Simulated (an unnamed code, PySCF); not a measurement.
System: hydrogen fluoride with 1 H2O, sum formula H$_{3}$OF, charge 0, multiplicity 1. 
Coordinates optimised at B3LYP-D3(BJ)/def2-TZVP (unnamed code):
```xyz
5

F      0.4907     0.3324    -1.2712
H      0.0969     0.1289    -0.4371
O     -0.5016    -0.2696     1.0929
H     -0.3958    -1.1993     1.3235
H     -0.1045     0.2356     1.8112
```

Dipole moments at this geometry, in debye (magnitudes).

```tsv
level	program	dipole (D)
PBE/def2-TZVPD	unnamed code	4.18
BP86/def2-TZVPD	PySCF	4.19
TPSS/def2-TZVPD	PySCF	4.19
M06-L/def2-TZVPD	PySCF	4.16
B97M-V/def2-TZVPD	unnamed code	4.15
PW6B95/def2-TZVPD	PySCF	4.24
HSE06/def2-TZVPD	unnamed code	4.24
CAM-B3LYP/def2-TZVPD	unnamed code	4.29
LC-wPBE/def2-TZVPD	unnamed code	4.29
CCSD(T)/aug-cc-pVDZ	unnamed code	4.17
```
